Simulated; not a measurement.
Q: All-electron atom: Ra+ in [Rn] 7s1. All-electron calculation, scalar-relativistic Kohn-Sham, PBEsol, spin-polarised, spherical densities, finite nucleus; open shells are filled with parallel spins first (spin-orbit coupling, left out, can overturn this in heavy ions); Fermi nuclear charge, rms radius 5.7211 fm. Program: a radial shooting solver on a logarithmic mesh with Libxc functionals. Some entries of the table are withheld. Estimate them.

| orbital | occ. | eigenvalue (hartree) | r(max) (bohr) |
|---|---|---|---|
| 1s up | 1 | -3825.297 | 0.008788 |
| 1s down | 1 | -3825.297 | 0.008788 |
| 2s up | 1 | -703.2788 | 0.05168 |
| 2s down | 1 | -703.2786 | 0.05168 |
| 2p up | 3 | -593.0294 | 0.04364 |
| 2p down | 3 | -593.0293 | 0.04364 |
| 3s up | 1 | -174.6136 | 0.1459 |
| 3s down | 1 | -174.6135 | 0.1459 |
| 3p up | 3 | -143.6241 | 0.1476 |
| 3p down | 3 | -143.6239 | 0.1476 |
| 3d up | 5 | -114.7840 | 0.1204 |
| 3d down | 5 | -114.7839 | 0.1204 |
| 4s up | 1 | -42.98091 | 0.3260 |
| 4s down | 1 | -42.98071 | 0.3260 |
| 4p up | 3 | -32.83496 | 0.3464 |
| 4p down | 3 | -32.83473 | 0.3464 |
| 4d up | 5 | -21.97174 | 0.3503 |
| 4d down | 5 | -21.97149 | 0.3503 |
| 4f up | 7 | -10.22755 | 0.3078 |
| 4f down | 7 | -10.22729 | 0.3078 |
| 5s up | 1 | -9.10904 | 0.6886 |
| 5s down | 1 | -9.10859 | 0.6886 |
| 5p up | 3 | -6.07475 | 0.7651 |
| 5p down | 3 | -6.07414 | 0.7651 |
| 5d up | 5 | -2.75303 | 0.8814 |
| 5d down | 5 | -2.75203 | 0.8813 |
| 6s up | 1 | -1.49476 | (1) |
| 6s down | 1 | -1.49271 | (2) |
| 6p up | 3 | -0.81894 | 1.832 |
| 6p down | 3 | -0.81355 | 1.829 |
| 7s up | 1 | -0.29519 | 3.823 |
| 7s down | 0 | -0.26481 | 3.787 |

A: 
(1) 6s up r(max) (bohr): 1.517
(2) 6s down r(max) (bohr): 1.517

Run time: the run behind this took 0.32 s (wall time) on one thread (processor not recorded).
